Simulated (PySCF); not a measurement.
Orbital gap (eV) of eight silicon and germanium compounds: PBE beside PBE0, computed with PySCF for isolated molecules in the bases named; differences from unrounded values. The eight are the first of their class met in an unordered collection, after screening for sound electronic states; none was chosen by its value. Each molecule has one DFT geometry for both levels.

```json
[
 {"molecule": "C₂H₄ClNSi, SMILES Cl[Si@H]1C=NC1", "basis": "def2-TZVP", "PBE0": "5.94", "PBE": "3.51", "difference": "-2.43"},
 {"molecule": "CH4ClGeNSi, SMILES [Si@@H]1(Cl)[GeH2][CH]=N1", "basis": "def2-TZVP", "PBE0": "5.66", "PBE": "3.28", "difference": "-2.38"},
 {"molecule": "C₃H₆GeO, SMILES C#CC[O][GeH3]", "basis": "def2-TZVP", "PBE0": "7.37", "PBE": "5.11", "difference": "-2.26"},
 {"molecule": "CH₅F₂NSi₂, SMILES F[SiH2]/C=N/[SiH2]F", "basis": "def2-TZVP", "PBE0": "5.44", "PBE": "3.05", "difference": "-2.38"},
 {"molecule": "CH10O2Si3, SMILES C[Si@H](O)O[SiH2][SiH3]", "basis": "def2-TZVP", "PBE0": "7.67", "PBE": "5.62", "difference": "-2.05"},
 {"molecule": "C₃H₇ClSi, SMILES Cl[SiH2]C1CC1", "basis": "def2-TZVP", "PBE0": "8.66", "PBE": "6.48", "difference": "-2.18"},
 {"molecule": "C3H7ClSi, SMILES [SiH3]C/C=C\\Cl", "basis": "def2-TZVP", "PBE0": "6.83", "PBE": "4.75", "difference": "-2.07"},
 {"molecule": "BH6NO2Si, SMILES N[SiH2]B(O)O", "basis": "def2-TZVP", "PBE0": "7.33", "PBE": "5.11", "difference": "-2.22"}
]
```

PBE lies below PBE0 in 8 and above it in 0 of the eight; the mean signed difference is -2.25 and the largest -2.43 eV.
